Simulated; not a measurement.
Values are calculated unless marked as measured or tabulated.
Problem. Species: Rn13+. Configuration: [Kr] 4d10 4f14 5s2 5p5 5d6 (not the ground configuration). Level of theory: scalar-relativistic Kohn-Sham, r2SCAN, spin-polarised, spherical densities, finite nucleus; open shells are filled with parallel spins first (spin-orbit coupling, left out, can overturn this in heavy ions); meta-GGA in the generalised Kohn-Sham scheme; Fermi nuclear charge, rms radius 5.6915 fm (a radial shooting solver on a logarithmic mesh with Libxc functionals). Some entries of the table are withheld. Estimate them.

| orbital | occ. | eigenvalue (eV) | <r^2> (bohr^2) |
|---|---|---|---|
| 1s up | 1 | -98911.92 | 0.0003154 |
| 1s down | 1 | -98911.59 | 0.0003153 |
| 2s up | 1 | -18242.19 | 0.004751 |
| 2s down | 1 | -18240.98 | 0.004751 |
| 2p up | 3 | -15507.51 | 0.004119 |
| 2p down | 3 | -15506.38 | 0.004119 |
| 3s up | 1 | -4665.739 | 0.03042 |
| 3s down | 1 | -4665.414 | 0.03042 |
| 3p up | 3 | -3889.331 | 0.03192 |
| 3p down | 3 | -3888.877 | 0.03191 |
| 3d up | 5 | -3143.126 | 0.02651 |
| 3d down | 5 | -3142.225 | 0.02651 |
| 4s up | 1 | -1298.467 | 0.1430 |
| 4s down | 1 | -1297.278 | 0.1431 |
| 4p up | 3 | -1042.774 | 0.1644 |
| 4p down | 3 | -1041.739 | 0.1644 |
| 4d up | 5 | -760.3223 | 0.1818 |
| 4d down | 5 | -759.0479 | 0.1814 |
| 4f up | 7 | -452.9942 | 0.1925 |
| 4f down | 7 | -451.4313 | 0.1908 |
| 5s up | 1 | (1) | 0.6310 |
| 5s down | 1 | (2) | 0.6253 |
| 5p up | 3 | -352.7328 | 0.7732 |
| 5p down | 2 | -344.8257 | 0.7698 |
| 5d up | 5 | -260.8795 | 1.013 |
| 5d down | 1 | -252.9669 | 1.021 |

Solution. 
(1) 5s up eigenvalue (eV): -431.1083
(2) 5s down eigenvalue (eV): -423.9486

Cost: the run behind this took 0.32 s on one thread (processor not recorded).
